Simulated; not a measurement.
A set of 12 reactions (ligand exchange), with CCSD(T)/CBS values in kJ/mol:

```csv
reaction,ΔE
`F[SiH2][GaH2]` + `B[SeH]` → `B[Se][SiH2]F` + `[GaH3]`,-52.7
`[CH3][AlH][O][SiH2][SiH3]` + `[NH2][AlH][SeH]` → `[SiH3][NH][AlH][SeH]` + `[CH3][AlH][O][SiH3]`,-59.6
`CO[Si](F)(Cl)SC` + NH₃ → `CO[Si](N)(F)Cl` + CH₃SH,-10.7
`B/C=C(\C)O` + `O[SiH2]F` → `BO[SiH2]F` + `C=C(C)O`,-89.5
`CO[SiH2][AlH][CH3]` + `BO` → `B[O][AlH][CH3]` + `CO[SiH3]`,-153.5
`BNB(C)N` + NH₃ → `CB(N)N` + `BN`,-10.5
`BCC(B)O` + `N[SiH]1CN1` → `BN[SiH]1CN1` + `BCCO`,-142.6
`N[SiH2][AlH][SeH]` + CH₃OH → `C[O][AlH][SeH]` + `N[SiH3]`,-139.6
`CS[SiH2][SeH]` + H₂S → `CS[SiH2]S` + H₂Se,2.4
`O[Si](F)(Br)Br` + HCl → `F[Si](Cl)(Br)Br` + H₂O,15.4
`[CH3][W]([NH2])(=[O])=[S]` + HCl → `[CH3][W](=[O])(=[S])[Cl]` + NH₃,-44.3
`C=C(Br)BC` + `BNC` → `BN(C)BC` + `C=CBr`,-59.8
```

Isolated molecules relaxed with PBE0-D4/def2-TZVP; ΔE leaves out vibrations. CCSD(T)/CBS adds triple-zeta CCSD(T) − MP2 to the extrapolated MP2 energy (def2 sets, frozen cores). This one scheme is used for every species. DFT in def2-TZVPP. B3LYP here is the variant with VWN-RPA as its local correlation; programs differ in this. def2 core potentials past Kr. For Br, Ga, Se, W outer-core shells are correlated without core-valence functions, which leaves a few kJ/mol of doubt a bond. Scalar relativity is left out up to krypton. Each species was taken in one conformer, which may not be the lowest.

(1) Give the mean, mean absolute and largest difference (level minus CCSD(T)/CBS, kJ/mol) for: PBE0-D4, ωB97X-V, B2PLYP, PBE, r2SCAN, PBE0, B3LYP, MP2/def2-TZVPP, CCSD/def2-TZVPP, CCSD(T)/def2-TZVPP, MP2/def2-QZVPP, SCS-MP2/def2-QZVPP, MP2/CBS(def2), CCSD/CBS(def2). (Estimate.)

The largest T1 diagnostic in the set is 0.023, for `[CH3][W](=[O])(=[S])[Cl]` (customary mark 0.02).

CCSD(T)/CBS is a level of theory with its own doubt, and the functionals carry their triple-zeta basis error, so these figures describe this set and don't rank the functionals.

Answers

(1) The program gave:
```tsv
level	mean	mean absolute	largest
PBE0-D4	5.6	7.3	17.9
ωB97X-V	0.6	2.4	5.5
B2PLYP	-3.0	4.5	-9.3
PBE	7.7	10.4	22.3
r2SCAN	1.6	3.7	9.8
PBE0	4.6	6.8	16.7
B3LYP	-1.2	5.2	-9.5
MP2/def2-TZVPP	-4.6	5.2	-13.0
CCSD/def2-TZVPP	-1.2	4.1	8.6
CCSD(T)/def2-TZVPP	-0.1	2.1	6.4
MP2/def2-QZVPP	-4.8	5.6	-14.9
SCS-MP2/def2-QZVPP	-5.6	5.8	-13.2
MP2/CBS(def2)	-4.4	5.9	-15.8
CCSD/CBS(def2)	-1.1	2.1	-4.8
```

Wall times of runs on species here (2 to 14 atoms): PBE0-D4/def2-TZVPP single point (45 runs), 0.2 to 6 s each on 2 to 4 threads, plus one NVIDIA H100 GPU for one of the runs; CCSD(T)/def2-QZVPP single point (12 runs), 0.95 s to 3.2 min each on 2 to 4 threads; PBE0-D4/def2-TZVP relaxation (45 runs), 0.6 s to 2.1 min each on 2 to 4 threads, plus one NVIDIA H100 GPU for one of the runs; PBE0-D4/def2-TZVP vibrational analysis (33 runs), 0.8 s to 3.6 min each on 2 to 4 threads. They ran on various AMD EPYC, Arm Neoverse and Intel Xeon processors (where recorded). Some hosts and some GPUs were shared with other jobs. The program was a development build.
